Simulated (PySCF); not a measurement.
Al(H)2(F)(NH3) (AlFH5N), SMILES N.[F][AlH2] (of its parts, which are bonded in the computed structure), neutral, multiplicity 1.

Geometry optimised at B3LYP-D3(BJ)/def2-TZVP.

All values below come from PySCF with HF/def2-TZVPD.

Symmetry labels are those of the subgroup Cs that the program uses (full group Cs).

Computed valence orbital energies around the gap with their symmetry:
```tsv
orbital	symmetry	energy (eV)
HOMO−7	A'	-19.88
HOMO−6	A"	-19.82
HOMO−5	A'	-17.70
HOMO−4	A'	-16.25
HOMO−3	A"	-15.82
HOMO−2	A'	-15.45
HOMO−1	A'	-12.50
HOMO	A"	-10.81
LUMO	A'	1.16
LUMO+1	A'	2.10
LUMO+2	A'	2.42
LUMO+3	A"	2.77
```
